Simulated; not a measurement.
Results of a calculation; reference values are marked as such.
Ra II, 87 electrons, occupied as [Rn] 7s1. Level of theory: Dirac Kohn-Sham, relativistic LDA (MacDonald-Vosko exchange, VWN5 correlation), spin-unpolarised, spherical densities, finite nucleus; Fermi nuclear charge, rms radius 5.7211 fm (a radial shooting solver on a logarithmic mesh with Libxc functionals).

Normalised radial functions P(r) = r R(r) (large component), r in bohr:

```
   r/bohr * 6p1/2, o 6p3/2, + 7s1/2 (the largest magnitude, 0.853, reaches the edge; | marks zero, & curves that meet)
 0.002045                             &+
 0.002816                             o&
 0.003879                             o&
 0.005341                             |&
 0.007356                             |&*
  0.01013                             |+o*
  0.01395                             + o *
  0.01921                             +  o*
  0.02646                            +|   o*
  0.03643                           + |   &
  0.05017                           + |* o
   0.0691                          * o+
  0.09439                       *o    | +
     0.13                       o*    |  +
    0.179                            o+ *
   0.2465                         +   |      o *
   0.3395                           + |    * o
   0.4675                     *    o  |   +
   0.6439               *o            |    +
   0.8867                      o    & |
    1.221                    +        |          o      *
    1.682                       +     |                       o  *
    2.316                             |     +              * o
    3.189                             |        *   o  +
    4.392                             |  *o            +
    6.048                             *o        +
    8.329                             &  +
    11.47                             &
```

6p1/2: eigenvalue -26.547 eV, 4 radial nodes at r = 0.0566, 0.167, 0.392, 0.910 bohr, <r> = 1.91 bohr, 90 % of the charge inside 2.77 bohr. 6p3/2: eigenvalue -20.851 eV, 4 radial nodes at r = 0.0660, 0.186, 0.432, 1.01 bohr, <r> = 2.16 bohr, 90 % of the charge inside 3.14 bohr. 7s1/2: eigenvalue -7.922 eV, 6 radial nodes at r = 0.0168, 0.0682, 0.175, 0.386, 0.838, 1.99 bohr, <r> = 4.27 bohr, 90 % of the charge inside 6.11 bohr.

Timing: the run behind this took 0.23 s on one thread (processor not recorded).
